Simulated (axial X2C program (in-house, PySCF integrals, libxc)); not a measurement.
**Ω levels of BkH⁺ from open-shell CI on f9 s0**

Computed with an in-house all-electron X2C program for linear molecules (integrals from PySCF): two-component X2C with atomic mean-field Coulomb and Gaunt terms, basis Bk dyall-v3z, H dyall-v3z (cores contracted in-house). Orbitals come from Hartree–Fock averaged over the configuration Bk f9 s0; CI then distributes these electrons over the f, s shells of Bk.

R = 2.027 Å (near the minimum of the configuration average).

Active spinors (ω > 0):

```json
{"shell": "f", "ω": "5/2", "ε (eV)": "-10.03", "character": "100% Bk f"}
{"shell": "f", "ω": "3/2", "ε (eV)": "-9.91", "character": "100% Bk f"}
{"shell": "f", "ω": "1/2", "ε (eV)": "-9.82", "character": "99% Bk f"}
{"shell": "f", "ω": "7/2", "ε (eV)": "-8.67", "character": "100% Bk f"}
{"shell": "f", "ω": "5/2", "ε (eV)": "-8.55", "character": "100% Bk f"}
{"shell": "f", "ω": "3/2", "ε (eV)": "-8.48", "character": "100% Bk f"}
{"shell": "f", "ω": "1/2", "ε (eV)": "-8.41", "character": "98% Bk f"}
{"shell": "s", "ω": "1/2", "ε (eV)": "-1.61", "character": "87% Bk s, 12% Bk p"}
```

Lowest levels of this model:

| Ω | energy (cm⁻¹) | g∥ | configuration |
| --- | --- | --- | --- |
| 15/2 | 0 | 19.56 | 100% f9 |
| 13/2 | 368 | 16.86 | 100% f9 |
| 11/2 | 676 | 14.21 | 100% f9 |
| 9/2 | 944 | 11.58 | 100% f9 |
| 7/2 | 1171 | 8.97 | 100% f9 |
| 5/2 | 1348 | 6.39 | 100% f9 |
| 3/2 | 1468 | 3.82 | 100% f9 |
| 1/2 | 1529 | 1.27 | 100% f9 |
| 13/2 | 6132 | 16.52 | 100% f9 |
| 11/2 | 6406 | 13.77 | 100% f9 |
| 9/2 | 6701 | 11.09 | 100% f9 |
| 7/2 | 6935 | 8.63 | 100% f9 |
| 5/2 | 7097 | 6.24 | 100% f9 |
| 3/2 | 7203 | 3.78 | 100% f9 |
| 1/2 | 7258 | 1.27 | 100% f9 |
| 11/2 | 7889 | 14.10 | 100% f9 |
| 9/2 | 8017 | 11.52 | 100% f9 |
| 7/2 | 8101 | 8.88 | 100% f9 |
| 5/2 | 8249 | 6.27 | 100% f9 |
| 3/2 | 8416 | 3.73 | 100% f9 |
| 1/2 | 8546 | 1.24 | 100% f9 |
| 1/2 | 9089 | 1.17 | 100% f9 |
| 3/2 | 9209 | 3.61 | 100% f9 |
| 5/2 | 9338 | 6.18 | 100% f9 |
| 7/2 | 9447 | 8.92 | 100% f9 |
| 9/2 | 9605 | 11.72 | 100% f9 |
| 11/2 | 10956 | 15.01 | 100% f9 |
| 15/2 | 16778 | 16.53 | 100% f9 |
| 13/2 | 17009 | 14.35 | 100% f9 |

g∥ is the magnitude of 2⟨Lz + ge Sz⟩ for the +Ω component.

(1) From Ω and g∥ of the lowest level, whose 2⟨Lz + ge Sz⟩ is positive, find ⟨Sz⟩ and ⟨Lz⟩ (ge = 2.0023).

Occupations of the active spinors in the lowest level by ω, shell by shell in order of energy: -7/2: 0.00; -5/2: 0.97 0.03; -3/2: 0.91 0.09; -1/2: 0.82 0.18 0.00; 1/2: 0.67 0.33 0.00; 3/2: 1.00 1.00; 5/2: 1.00 1.00; 7/2: 1.00. The leading determinant has weight 0.50 among 208.

This point took 1.9 s on 1 thread of Arm Neoverse V2, with other jobs on the host.

There is no dynamic correlation: spin–orbit spacings and, for f shells, spacings inside one term are the most reliable numbers, splittings between terms come out too wide, and energies between configurations are not reliable, so the lowest level need not be the ground state of the molecule. At most 4 roots were kept for each Ω > 0 (twice that for Ω = 0) within 2.2 eV of the lowest, so higher up levels can be missing between those listed; levels with Ω > 0 are doubly degenerate and listed once, Ω = 0 levels singly. States that fill the shells left empty in the average are placed too high.

Results:

(1) Ω = ⟨Lz⟩ + ⟨Sz⟩ = 15/2 and ⟨Lz⟩ + ge⟨Sz⟩ = 9.780, so ⟨Sz⟩ = 2.27 and ⟨Lz⟩ = 5.23.
